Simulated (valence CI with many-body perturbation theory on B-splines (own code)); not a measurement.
E1 transitions of Fm17+

Level of theory: configuration interaction combined with many-body perturbation theory (CI+MBPT): five valence electrons over a frozen Dirac-Fock core [Xe] 4f14 5d10, radial functions for each j: 7 s, 7 p, 7 d, 7 f, 4 g, 2 h, with the one-electron correlation potential Σ1 (screened to all orders), the two-electron term Σ2, the three-electron term Σ3, Breit, model QED; selected single and double excitations, second order for the rest, scaled by the run's own slope (own B-spline code, finite nucleus).

No measured levels were compared; by estimate terms of the open shell hold to a few per cent of their energy, and close levels can change places; configurations with another count of f electrons can be misplaced by thousands of cm⁻¹. Among the levels kept, up to 1500 cm⁻¹ of a level comes from second order outside the variational space, and about a tenth of that is noise between levels of different J, which matters for small intervals.

Lines 1 to 50 of 519 in falling wavelength, among levels below 300720 cm⁻¹, chosen from the strongest by gf and those to the six lowest levels. Wavelengths and rates use the calculated energies, so an error of 2000 cm⁻¹ moves a line at 543.3 Å by 1.1 % and its rate by three times that or more. Electric multipoles are in the length gauge, E1 and E2 with the static RPA response of the core. Weak lines are less certain than strong ones. Lines between different terms over intervals too small for the method are left out, as are lines whose strength nearly cancels. Where a level lies close to another of its J and parity, the split of strength between their lines is uncertain. The highest levels of a list are the least certain.

Levels are named by their leading jj configuration (3d3/2^4 stands for four electrons in 3d with j = 3/2), which in mixed levels can hold well under half, so a name can repeat and another be missing. Letters in brackets count levels of one name in rising energy.

```tsv
λ vac (Å)	Upper	Lower	A (s⁻¹)	log gf	Branch %
543.3	(5f5/2^2 5f7/2 6s 6p1/2) J=11/2 [b]	(5f5/2 5f7/2 6s^2 6p1/2) J=9/2 [c]	3.87e+07	-1.69	2.4
516.1	(5f5/2^4 6s) J=7/2	(5f5/2^2 6s^2 6p1/2) J=9/2	1.59e+07	-2.29	41.7
513.9	(5f5/2^2 5f7/2^2 6s) J=15/2 [d]	(5f7/2^2 6s^2 6p1/2) J=13/2	2.75e+07	-1.76	2.0
513.7	(5f5/2^3 6s 6p1/2) J=9/2 [a]	(5f5/2^2 6s^2 6p1/2) J=9/2	3.03e+07	-1.92	6.7
511.3	(5f5/2^3 6s 6p1/2) J=9/2 [a]	(5f5/2^2 5f7/2 6s^2) J=11/2 [a]	1.33e+07	-2.28	3.0
504.6	(5f5/2^3 5f7/2 6s) J=15/2 [b]	(5f5/2 5f7/2^2 6s^2) J=15/2	3.42e+07	-1.68	18.4
494.8	(5f5/2^2 5f7/2^2 6s) J=19/2	(5f5/2 5f7/2^2 6s^2) J=17/2	4.06e+07	-1.53	100.0
488.4	(5f5/2^3 5f7/2 6s) J=9/2 [a]	(5f5/2^2 5f7/2 6s^2) J=7/2 [a]	5.87e+07	-1.68	10.6
484.3	(5f5/2^3 5f7/2 6s) J=9/2 [a]	(5f5/2^2 6s^2 6p1/2) J=7/2	4.93e+07	-1.76	8.9
481.9	(5f5/2^3 6s 6p1/2) J=5/2 [a]	(5f5/2^2 6s^2 6p1/2) J=5/2	9.31e+07	-1.71	28.6
481.6	(5f5/2^2 5f7/2^2 6s) J=13/2 [b]	(5f5/2 5f7/2 6s^2 6p1/2) J=13/2	4.06e+07	-1.70	7.3
480.7	(5f5/2^3 5f7/2 6s) J=15/2 [c]	(5f5/2 5f7/2^2 6s^2) J=15/2	3.27e+07	-1.74	28.6
480.5	(5f5/2^2 5f7/2^2 6s) J=17/2 [a]	(5f5/2 5f7/2^2 6s^2) J=15/2	3.65e+07	-1.64	19.6
476.4	(5f5/2^3 6s 6p1/2) J=7/2	(5f5/2^2 5f7/2 6s^2) J=9/2	2.31e+07	-2.20	1.0
475.7	(5f5/2^2 5f7/2 6s 6p1/2) J=9/2 [b]	(5f5/2 5f7/2 6s^2 6p1/2) J=9/2 [b]	1.09e+08	-1.43	20.5
474.5	(5f5/2^4 6s) J=3/2	(5f5/2^3 6s^2) J=3/2	1.72e+08	-1.63	59.7
474.2	(5f5/2^3 5f7/2 6s) J=9/2 [a]	(5f5/2^2 5f7/2 6s^2) J=9/2	2.09e+07	-2.15	3.8
474.2	(5f5/2^2 5f7/2 6s 6p1/2) J=11/2 [a]	(5f5/2^2 6s^2 6p1/2) J=9/2	1.39e+07	-2.25	1.0
472.2	(5f5/2^2 5f7/2 6s 6p1/2) J=13/2 [c]	(5f5/2 5f7/2^2 6s^2) J=15/2	4.55e+07	-1.67	4.2
472.2	(5f5/2^2 5f7/2 6s 6p1/2) J=11/2 [a]	(5f5/2^2 5f7/2 6s^2) J=11/2 [a]	1.07e+08	-1.37	8.0
467.5	(5f5/2^2 5f7/2 6s 6p1/2) J=11/2 [c]	(5f5/2 5f7/2^2 6s^2) J=13/2 [a]	5.31e+07	-1.68	1.8
467.5	(5f5/2^2 5f7/2^2 6s) J=17/2 [d]	(5f7/2^3 6s^2) J=15/2	6.27e+07	-1.43	34.8
467.2	(5f5/2^3 5f7/2 6s) J=7/2 [b]	(5f5/2^2 5f7/2 6s^2) J=5/2 [a]	8.97e+07	-1.63	38.1
467.2	(5f5/2^2 5f7/2^2 6s) J=15/2 [f]	(5f7/2^3 6s^2) J=15/2	4.80e+07	-1.60	5.2
466.8	(5f5/2^2 5f7/2 6s 6p1/2) J=13/2 [b]	(5f5/2 5f7/2^2 6s^2) J=13/2 [a]	8.67e+07	-1.40	6.3
466.3	(5f5/2 5f7/2^2 6s 6p1/2) J=11/2 [c]	(5f7/2^3 6s^2) J=9/2	4.79e+07	-1.73	3.2
466.0	(5f5/2^2 5f7/2 6s 6p1/2) J=11/2 [b]	(5f5/2^2 5f7/2 6s^2) J=13/2	1.16e+08	-1.34	7.2
465.8	(5f5/2^2 5f7/2 6s 6p1/2) J=9/2 [a]	(5f5/2^2 5f7/2 6s^2) J=7/2 [a]	7.70e+07	-1.60	16.3
465.5	(5f5/2^3 6s 6p1/2) J=1/2	(5f5/2^2 6s^2 6p1/2) J=3/2	4.39e+08	-1.54	18.6
465.4	(5f5/2^3 5f7/2 6s) J=9/2 [c]	(5f5/2^2 5f7/2 6s^2) J=7/2 [b]	7.32e+07	-1.62	27.6
464.9	(5f5/2 5f7/2^2 6s 6p1/2) J=11/2 [a]	(5f5/2 5f7/2^2 6s^2) J=11/2 [a]	4.62e+07	-1.75	4.2
464.0	(5f5/2 5f7/2^2 6s 6p1/2) J=15/2 [b]	(5f7/2^3 6s^2) J=15/2	6.81e+07	-1.45	3.6
464.0	(5f5/2^3 6s 6p1/2) J=9/2 [a]	(5f5/2^3 6s^2) J=9/2	3.99e+08	-0.89	88.8
462.8	(5f5/2^2 5f7/2 6s 6p1/2) J=15/2	(5f5/2 5f7/2^2 6s^2) J=15/2	1.03e+08	-1.28	6.7
462.4	(5f5/2^2 5f7/2 6s 6p1/2) J=7/2 [e]	(5f5/2 5f7/2^2 6s^2) J=9/2 [a]	1.25e+08	-1.50	10.8
462.3	(5f5/2^2 5f7/2^2 6s) J=9/2 [f]	(5f5/2 5f7/2^2 6s^2) J=11/2 [b]	5.75e+07	-1.73	6.7
460.0	(5f5/2^2 5f7/2 6s 6p1/2) J=11/2 [b]	(5f5/2^2 5f7/2 6s^2) J=9/2	2.39e+08	-1.04	14.9
459.7	(5f5/2^4 6s) J=5/2	(5f5/2^3 6s^2) J=3/2	3.76e+08	-1.15	78.6
458.9	(5f5/2^2 5f7/2 6s 6p1/2) J=11/2 [d]	(5f5/2 5f7/2 6s^2 6p1/2) J=11/2	6.46e+07	-1.61	4.2
457.8	(5f5/2^3 5f7/2 6s) J=13/2 [b]	(5f5/2 5f7/2^2 6s^2) J=13/2 [a]	4.04e+07	-1.75	11.3
457.7	(5f5/2^2 5f7/2^2 6s) J=11/2 [a]	(5f5/2 5f7/2 6s^2 6p1/2) J=9/2 [a]	8.08e+07	-1.52	14.2
456.1	(5f5/2^2 5f7/2^2 6s) J=13/2 [f]	(5f5/2 5f7/2^2 6s^2) J=11/2 [b]	7.37e+07	-1.49	14.7
456.0	(5f5/2^2 5f7/2 6s 6p1/2) J=9/2 [b]	(5f5/2^2 5f7/2 6s^2) J=11/2 [b]	1.14e+08	-1.45	21.3
453.7	(5f5/2^2 5f7/2^2 6s) J=13/2 [d]	(5f5/2 5f7/2^2 6s^2) J=11/2 [a]	1.19e+08	-1.29	8.8
453.4	(5f5/2^2 5f7/2 6s 6p1/2) J=5/2 [j]	(5f5/2 5f7/2^2 6s^2) J=3/2 [b]	1.34e+08	-1.60	6.1
452.9	(5f5/2^2 5f7/2 6s 6p1/2) J=9/2 [a]	(5f5/2^2 5f7/2 6s^2) J=9/2	2.42e+07	-2.13	5.1
452.5	(5f5/2^2 5f7/2^2 6s) J=7/2 [j]	(5f5/2 5f7/2 6s^2 6p1/2) J=5/2 [b]	7.25e+07	-1.75	7.7
452.0	(5f5/2^3 5f7/2 6s) J=9/2 [a]	(5f5/2^2 5f7/2 6s^2) J=11/2 [a]	4.40e+07	-1.87	8.0
451.9	(5f5/2^2 5f7/2^2 6s) J=13/2 [b]	(5f5/2 5f7/2 6s^2 6p1/2) J=11/2	1.00e+08	-1.37	18.1
451.6	(5f5/2^2 5f7/2 6s 6p1/2) J=5/2 [a]	(5f5/2^2 5f7/2 6s^2) J=7/2 [a]	1.10e+08	-1.70	16.8
```

Cost: the calculation behind this took 23 min of wall time on one thread of Intel Xeon at 2.3 GHz. The host was shared with other jobs, which can slow a run.
